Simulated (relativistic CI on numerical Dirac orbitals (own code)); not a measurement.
## Line list: Forbidden lines, Fm⁷⁷⁺

Method of calculation: Dirac-Coulomb-Breit CI, orbitals from a KLI potential per configuration, QED by a radiative potential, unscaled Slater integrals (own radial code, finite nucleus).

Configuration list (outside the closed core [Ne]): 3s²3p⁶3d⁵, 3s²3p⁵3d⁶, 3s²3p⁴3d⁷, 3s3p⁶3d⁶, 3p⁶3d⁷, 3s3p⁵3d⁷, 3s²3p⁶3d⁴4s, 3s²3p⁶3d⁴4p, 3s²3p⁴3d⁶4s, 3s²3p⁶3d⁴4d, 3s²3p⁵3d⁵4s, 3s²3p⁴3d⁶4p, 3s²3p⁶3d⁴4f, 3s²3p⁵3d⁵4p, 3s3p⁵3d⁶4s, 3s²3p⁶3d³4s², 3s3p⁵3d⁶4p, 3s²3p⁶3d³4s4p, 3s3p⁶3d⁵4s, 3s²3p⁵3d⁴4s². Levels of other configurations are missing.

```tsv
λ vac (Å)	Lower	Upper	Type	A (s⁻¹)	gf	Branching (%)
39.232	3s²3p⁶3d⁵ ⁶S5/2 [2]	3s²3p⁶3d⁵ ⁴P3/2 [17]	M1	1.12e+08	1.04e-04	23.3
39.283	3s²3p⁶3d⁵ ²F7/2 [8]	3s²3p⁶3d⁵ ²G9/2 [25]	M1	7.07e+07	1.63e-04	83.9
40.206	3s²3p⁶3d⁵ ²H11/2 [3]	3s²3p⁶3d⁵ ²H9/2 [19]	M1	5.70e+07	1.38e-04	19.5
40.270	3s²3p⁶3d⁵ ⁴G11/2 [12]	3s²3p⁶3d⁵ ²H11/2 [38]	M1	2.10e+08	6.12e-04	55.9
40.477	3s²3p⁶3d⁵ ⁴D7/2 [13]	3s²3p⁶3d⁵ ²F7/2 [39]	M1	1.31e+08	2.57e-04	25.8
40.564	3s²3p⁶3d⁵ ⁶S5/2 [11]	3s²3p⁶3d⁵ ⁴P5/2 [37]	M1	5.33e+08	7.89e-04	73.7
40.753	3s²3p⁶3d⁵ ⁴G9/2 [14]	3s²3p⁶3d⁵ ²F7/2 [39]	M1	1.68e+08	3.35e-04	33.2
41.023	3s²3p⁶3d⁵ ⁶S5/2 [2]	3s²3p⁶3d⁵ ⁴D7/2 [13]	M1	7.93e+07	1.60e-04	25.0
41.125	3s²3p⁶3d⁵ ⁴G7/2 [4]	3s²3p⁶3d⁵ ²F5/2 [18]	M1	1.01e+08	1.53e-04	35.6
41.630	3s²3p⁶3d⁵ ²G9/2 [6]	3s²3p⁶3d⁵ ²H9/2 [19]	M1	1.68e+08	4.37e-04	57.6
41.818	3s²3p⁶3d⁵ ⁴D3/2 [5]	3s²3p⁶3d⁵ ⁴P3/2 [17]	M1	2.42e+08	2.54e-04	50.2
42.002	3s²3p⁶3d⁵ ²D5/2 [1]	3s²3p⁶3d⁵ ⁴D3/2 [5]	M1	2.62e+08	2.77e-04	100.0
42.557	3s²3p⁶3d⁵ ²H11/2 [3]	3s²3p⁶3d⁵ ²I13/2 [15]	M1	3.95e+07	1.50e-04	99.8
42.645	3s²3p⁶3d⁵ ²D5/2 [1]	3s²3p⁶3d⁵ ⁴G7/2 [4]	M1	1.24e+08	2.72e-04	99.9
42.838	3s²3p⁶3d⁵ ²H11/2 [3]	3s²3p⁶3d⁵ ⁴G9/2 [14]	M1	7.20e+07	1.98e-04	33.9
42.864	3s²3p⁶3d⁵ ⁶S5/2 [2]	3s²3p⁶3d⁵ ⁶S5/2 [11]	M1	4.85e+08	8.02e-04	89.9
42.869	3s²3p⁶3d⁵ ⁴G7/2 [4]	3s²3p⁶3d⁵ ⁴G9/2 [14]	M1	1.14e+08	3.15e-04	53.9
43.179	3s²3p⁶3d⁵ ⁴G7/2 [4]	3s²3p⁶3d⁵ ⁴D7/2 [13]	M1	1.13e+08	2.53e-04	35.7
43.396	3s²3p⁶3d⁵ ²H11/2 [3]	3s²3p⁶3d⁵ ⁴G11/2 [12]	M1	1.82e+08	6.18e-04	85.8
44.980	3s²3p⁶3d⁵ ²D5/2 [1]	3s²3p⁶3d⁵ ⁶S5/2 [2]	M1	3.03e+08	5.52e-04	100.0
```

Terms are leading LS components. Brackets give the number of a level in order of energy, since labels repeat. The list gives strong lines, with weight on those to low levels, among the lowest 400 of 9879 levels, so that lines to higher ones, which can be the strongest, are missing. Levels whose partners in the same complex of configurations lie outside the list can be far off, and so can their lines. Rates are taken at the computed energies, electric ones in the length gauge.

At this charge energies of transitions that change n are usually good to better than 1 %, and those within a shell (Δn = 0) to a few per cent.

LS names give the leading component of a level, which can be under half, so a name can repeat, a term be missing and a line seem to break the LS rules.

Time and hardware: the run behind this needed 17 s on one thread (processor not recorded).
